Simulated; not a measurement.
`[CH3][Al]([NH2])[OH]` + HCl → `[CH3][Al]([NH2])[Cl]` + H₂O at 298.15 K and 1 bar (ligand exchange at the Al–O bond).

Computed with an electronic-structure code on PBE0-D4/def2-TZVP structures; ΔE is electronic, products minus reactants. CCSD(T)/CBS is the MP2 limit (def2-TZVPP, def2-QZVPP) plus CCSD(T) − MP2 in def2-TZVPP, frozen cores. This one scheme is used for every species. Each species was taken in one conformer, which may not be the lowest.

| species | CCSD(T)/CBS energy (Eh) | H − E (kJ/mol) | S (J/(mol·K)) |
| --- | --- | --- | --- |
| `[CH3][Al]([NH2])[OH]` | -413.67161 | 218.3 | 345.6 |
| HCl | -460.38127 | 26.6 | 186.8 |
| `[CH3][Al]([NH2])[Cl]` | -797.68797 | 186.3 | 343.5 |
| H₂O | -76.37941 | 66.4 | 188.7 |

H − E and S are ideal-gas, rigid-rotor, harmonic terms from PBE0-D4/def2-TZVP, for one conformer and one mirror image of each species. 1 Eh = 2625.50 kJ/mol, R = 8.31446 J/(mol·K).

Problem. By hand: ΔE, ΔH, ΔS and ΔG.

Solution. ΔE = (-797.68797) + (-76.37941) − (-413.67161) − (-460.38127) = -0.01450 Eh = -38.1 kJ/mol. Δ(H − E) = 186.3 + 66.4 − 218.3 − 26.6 = 7.8, so ΔH = -30.3 kJ/mol. ΔS = 343.5 + 188.7 − 345.6 − 186.8 = -0.2 J/(mol·K). ΔG = -30.3 − 298.15 × (-0.2)/1000 = -30.2 kJ/mol.

Problem. By hand: the equilibrium constant, and the temperature at which ΔG would vanish if ΔH and ΔS stayed fixed.

Solution. log₁₀ K = −ΔG/(RT ln 10) = 5.3. ΔG = 0 at ΔH/ΔS = 151500 K, far beyond where these terms or the molecules hold.

The number of gas molecules stays the same, so ΔS is small and ΔH decides. A doubt of 5 kJ/mol in ΔE shifts log₁₀ K by 0.9 here. Other conformers and mirror images would add mixing entropy, several J/(mol·K) or more a flexible species. Modes under 60 cm⁻¹, often nearly free rotors, make the harmonic entropy too high. These are equilibria of isolated gas molecules and say nothing of rates. Largest T1 diagnostic: 0.011 (customary marks: 0.02 for closed shells, 0.045 for open ones).

Wall-clock times of runs on species here (2 to 10 atoms): CCSD(T)/def2-QZVPP single point (2 runs), 0.95 to 1.4 s each; PBE0-D4/def2-TZVPP single point (4 runs), 0.2 to 3.6 s each; PBE0-D4/def2-TZVP relaxation (4 runs), 0.65 to 50 s each; MP2/def2-QZVPP single point (2 runs), 17 to 21 s each; CCSD(T)/def2-TZVPP single point (4 runs), 0.25 to 79 s each; PBE0-D4/def2-TZVP vibrational analysis (4 runs), 0.8 s to 2.3 min each. They ran on 2 threads (processor not recorded). The program was a development build.
